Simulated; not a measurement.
Species: neutral meitnerium. Configuration: [Rn] 5f14 6d9 (a chosen configuration; the ground configuration is not known).

Calculated with a radial shooting solver on a logarithmic mesh with Libxc functionals: scalar-relativistic Kohn-Sham, BLYP, spin-unpolarised, spherical densities, finite nucleus; Fermi nuclear charge, rms radius 6.02 fm (estimated from 0.836 A^(1/3) + 0.57 fm).

Energy parts (eV):
part                       energy
total                 -1186163.92
kinetic                1534194.97
electron-nucleus      -3129470.75
Hartree                 426780.78
exchange-correlation    -17668.92

Orbitals (lengths in bohr, moments of r in powers of bohr; <r^-3> diverges for s and p1/2; r(max) is where P^2 peaks; r(90%) holds 90 % of the orbital's charge):
| orbital | occ. | eigenvalue (eV) | r(max) | <r^4> | r(90%) | <r^-3> |
|---|---|---|---|---|---|---|
| 1s | 2 | -178480.2 | 0.005670 | 7.404e-08 | 0.0196 | - |
| 2s | 2 | -35843.19 | 0.03618 | 9.186e-06 | 0.0685 | - |
| 2p | 6 | -27454.39 | 0.03305 | 0.00001057 | 0.0708 | 101800 |
| 3s | 2 | -9525.060 | 0.1043 | 0.0003256 | 0.167 | - |
| 3p | 6 | -7277.250 | 0.1119 | 0.0004639 | 0.182 | 26480 |
| 3d | 10 | -5829.853 | 0.09254 | 0.0003715 | 0.173 | 2420 |
| 4s | 2 | -2670.127 | 0.2311 | 0.006120 | 0.344 | - |
| 4p | 6 | -1941.874 | 0.2564 | 0.009644 | 0.386 | 7588 |
| 4d | 10 | -1390.733 | 0.2590 | 0.01174 | 0.408 | 651.5 |
| 4f | 14 | -867.1773 | 0.2189 | 0.01092 | 0.402 | 152.6 |
| 5s | 2 | -666.2314 | 0.4624 | 0.09089 | 0.673 | - |
| 5p | 6 | -425.9624 | 0.5265 | 0.1632 | 0.780 | 2117 |
| 5d | 10 | -228.2582 | 0.5807 | 0.2884 | 0.902 | 158.3 |
| 6s | 2 | -109.1923 | 0.9314 | 1.759 | 1.41 | - |
| 6p | 6 | -48.0497 | 1.135 | 4.800 | 1.82 | 382.4 |
| 5f | 14 | -47.0662 | 0.6541 | 0.8771 | 1.18 | 25.27 |
| 7s | 0 | -7.1654 | 2.320 | 129.6 | 4.15 | - |
| 6d | 9 | -4.2435 | 1.561 | 60.20 | 3.33 | 12.50 |

The highest occupied level is 6d at -4.243 eV. The configuration is held as typed, so some empty levels lie below it. Summed over all electrons, <r^2> = 80.84 bohr^2, which gives a Langevin (diamagnetic) susceptibility term of -64 x 10^-6 cm^3/mol. The electron density at the nucleus is 3.076e+07 e/bohr^3 (large components only). The density falls to 0.001 e/bohr^3 at r = 4.53 bohr.

The run behind this needed 0.17 s of wall time on one thread (processor not recorded).
